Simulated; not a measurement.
Reactions of AlCl2H3Si (`[SiH3][Al]([Cl])[Cl]`).

Isolated molecules relaxed with PBE0-D4/def2-TZVP; ΔE leaves out vibrations. CCSD(T)/CBS adds triple-zeta CCSD(T) − MP2 to the extrapolated MP2 energy (def2 sets, frozen cores). This one scheme is used for every species. Functionals use def2-TZVPP. B3LYP here is the variant with VWN-RPA as its local correlation; programs differ in this. No spin–orbit coupling; open shells (•) take unrestricted orbitals. def2 core potentials past Kr. For Ge, I outer-core shells are correlated without core-valence functions, which leaves a few kJ/mol of doubt a bond. Scalar relativity is left out up to krypton. Each species was taken in one conformer, which may not be the lowest.

```json
{"reaction": "`[SiH3][Al]([Cl])[Cl]` + H₂O → `[OH][Al]([SiH3])[Cl]` + HCl", "MP2/CBS(def2) (kJ/mol)": "27", "B3LYP-D4 (kJ/mol)": "20", "ωB97M-V (kJ/mol)": "22", "B2PLYP (kJ/mol)": "18", "CCSD(T)/CBS(def2) (kJ/mol)": "25"}
{"reaction": "`[SiH3][Al]([Cl])[Cl]` + `CCO` → `CC[O][Al]([Cl])[Cl]` + SiH₄", "MP2/CBS(def2) (kJ/mol)": "-132", "B3LYP-D4 (kJ/mol)": "-126", "ωB97M-V (kJ/mol)": "-127", "B2PLYP (kJ/mol)": "-129", "CCSD(T)/CBS(def2) (kJ/mol)": "-123"}
{"reaction": "`[SiH3][Al]([Cl])[Cl]` + `CC` → `C[CH2][Al]([SiH3])[Cl]` + HCl", "MP2/CBS(def2) (kJ/mol)": "181", "B3LYP-D4 (kJ/mol)": "177", "ωB97M-V (kJ/mol)": "176", "B2PLYP (kJ/mol)": "182", "CCSD(T)/CBS(def2) (kJ/mol)": "177"}
{"reaction": "`[SiH3][Al]([Cl])[Cl]` + `N=CCF` → `FC/C=N\\[SiH3]` + `[Cl][AlH][Cl]`", "MP2/CBS(def2) (kJ/mol)": "-23", "B3LYP-D4 (kJ/mol)": "-16", "ωB97M-V (kJ/mol)": "-19", "B2PLYP (kJ/mol)": "-16", "CCSD(T)/CBS(def2) (kJ/mol)": "-12"}
{"reaction": "`[SiH3][Al]([Cl])[Cl]` → `[Cl][AlH][Cl]` + `[SiH2]`", "MP2/CBS(def2) (kJ/mol)": "261", "B3LYP-D4 (kJ/mol)": "244", "ωB97M-V (kJ/mol)": "238", "B2PLYP (kJ/mol)": "242", "CCSD(T)/CBS(def2) (kJ/mol)": "248"}
{"reaction": "`[SiH3][Al]([Cl])[Cl]` + HI → `[Cl][Al]([Cl])[I]` + SiH₄", "MP2/CBS(def2) (kJ/mol)": "-153", "B3LYP-D4 (kJ/mol)": "-130", "ωB97M-V (kJ/mol)": "-136", "B2PLYP (kJ/mol)": "-135", "CCSD(T)/CBS(def2) (kJ/mol)": "-137"}
{"reaction": "`[SiH3][Al]([Cl])[Cl]` + CH₃SH → `C[S][Al]([Cl])[Cl]` + SiH₄", "MP2/CBS(def2) (kJ/mol)": "-108", "B3LYP-D4 (kJ/mol)": "-96", "ωB97M-V (kJ/mol)": "-99", "B2PLYP (kJ/mol)": "-97", "CCSD(T)/CBS(def2) (kJ/mol)": "-97"}
{"reaction": "`[SiH3][Al]([Cl])[Cl]` → `[Cl][Al][Cl]`• + `[SiH3]`•", "MP2/CBS(def2) (kJ/mol)": "304", "B3LYP-D4 (kJ/mol)": "288", "ωB97M-V (kJ/mol)": "308", "B2PLYP (kJ/mol)": "288", "CCSD(T)/CBS(def2) (kJ/mol)": "308"}
{"reaction": "`[SiH3][Al]([Cl])[Cl]` + `[NH2][GeH3]` → `[SiH3][NH][GeH3]` + `[Cl][AlH][Cl]`", "MP2/CBS(def2) (kJ/mol)": "-53", "B3LYP-D4 (kJ/mol)": "-41", "ωB97M-V (kJ/mol)": "-48", "B2PLYP (kJ/mol)": "-45", "CCSD(T)/CBS(def2) (kJ/mol)": "-44"}
{"reaction": "`[SiH3][Al]([Cl])[Cl]` + `N=C=O` → `O=C=[N][Al]([Cl])[Cl]` + SiH₄", "MP2/CBS(def2) (kJ/mol)": "-136", "B3LYP-D4 (kJ/mol)": "-127", "ωB97M-V (kJ/mol)": "-129", "B2PLYP (kJ/mol)": "-132", "CCSD(T)/CBS(def2) (kJ/mol)": "-127"}
```

Largest T1 diagnostic: 0.018, for `N=C=O`.

Wall-clock times of runs on species here (2 to 13 atoms): PBE0-D4/def2-TZVPP single point (23 runs), 0.2 to 17 s each; B3LYP-D4/def2-TZVPP single point (23 runs), 0.25 to 25 s each; B97M-V/def2-TZVPP single point (21 runs), 0.55 to 26 s each; PBE0-D4/def2-TZVP relaxation (23 runs), 0.65 to 98 s each; CCSD(T)/def2-TZVPP single point (23 runs), 0.25 s to 3.5 min each; PBE0-D4/def2-TZVP vibrational analysis (21 runs), 0.8 s to 4.3 min each. They ran on 2 to 4 threads of various AMD EPYC, Arm Neoverse and Intel Xeon processors (where recorded). Some hosts were shared with other jobs. The program was a development build.
